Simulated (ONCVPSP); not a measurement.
# potassium (K): excitation energies, all-electron against ONCV

ONCVPSP 4.0.1 input, shortened (lines: element, Z, core and valence counts, functional; n l f; lmax; l rc ep ncon nbas qcut; lloc lpopt rc5 dvloc0; l nproj debl; icmod fcfact rcfact), PBE, scalar-relativistic:

```
  K 19.00    3    3        4      upf
    1    0    2.00
    2    0    2.00
    2    1    6.00
    3    0    2.00
    3    1    6.00
    4    0    1.00
    2
    0    1.90    0.00    3    6    5.20
    1    1.95    0.00    4    8    6.30
    2    1.75    0.27    3    6    6.50
    4    2    1.35    2.00
    0    3    4.00
    1    1    3.90
    2    2    1.10
    3    2.50    1.50
```

Energies are relative to the spin-unpolarised reference configuration 3s2 3p6 4s1; without spin polarisation the order of configurations can differ from experiment.

```json
{"valence configuration": "3s2 3p6 4s0", "charge": "+1", "ΔE all-electron (eV)": "4.314", "error AE − PS (meV)": "-0.2"}
{"valence configuration": "3s2 3p6 4s0.5", "charge": "+0.5", "ΔE all-electron (eV)": "1.641", "error AE − PS (meV)": "0.0"}
{"valence configuration": "3s2 3p6 4s0 4p1", "charge": "0", "ΔE all-electron (eV)": "1.553", "error AE − PS (meV)": "+0.7"}
{"valence configuration": "3s2 3p5 4s1", "charge": "+1", "ΔE all-electron (eV)": "24.930", "error AE − PS (meV)": "+9.6"}
```

Levels in the configuration 3s2 3p6 4s0.5:

```csv
level,all-electron (eV),pseudo (eV)
3s,-38.164,-38.166
3p,-21.622,-21.622
4s,-4.283,-4.283
```

The ONCVPSP run behind this took 2.7 s on one thread (processor not recorded).
